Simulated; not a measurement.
`F[B-]1(F)OC=CC=[O+]1` + NH₃ → `NB(F)F` + `O=C/C=C\O`  (ligand exchange at a B–O bond)

Program: an electronic-structure code. Geometries: PBE0-D4/def2-TZVP. ΔE: electronic, gas phase. CCSD(T)/CBS is the MP2 limit (def2-TZVPP, def2-QZVPP) plus CCSD(T) − MP2 in def2-TZVPP, frozen cores. This one scheme is used for every species. Functionals use def2-TZVPP. HSE06 is defined as in plane-wave codes. Each species was taken in one conformer, which may not be the lowest.

(1) Is it downhill or uphill in electronic energy at CCSD(T)/CBS, and by how much? (An estimate is asked.)

(2) What do these levels give: LDA (SPW92), CAM-B3LYP-D4, ωB97X-V, r2SCAN, HSE06, SCS-MP2/def2-TZVPP? (Best estimate.)

Largest T1 diagnostic among the species: 0.018.

Results:

(1) Computed: Uphill: ΔE = +38.8 kJ/mol.

(2) The program gave: LDA (SPW92) 36.8, CAM-B3LYP-D4 36.5, ωB97X-V 40.5, r2SCAN 38.0, HSE06 32.2, SCS-MP2/def2-TZVPP 35.3 kJ/mol.

From r2SCAN to r2SCAN0 (25 % exact exchange), in def2-TZVPP and without D4, ΔE moves by +4.3 kJ/mol. At CCSD(T), def2-SVP lies −3.5 kJ/mol from the extrapolated value and def2-TZVPP +1.9 kJ/mol.

Wall-clock times of runs on species here (4 to 11 atoms): PBE0-D4/def2-TZVPP single point (4 runs), 0.46 to 3.9 s each; PBE0-D4/def2-TZVP vibrational analysis (4 runs), 7.5 s to 4.2 min each. They ran on 2 to 4 threads of AMD EPYC 7R13 or Arm Neoverse V2 (where recorded). Some hosts were shared with other jobs. The program was a development build.
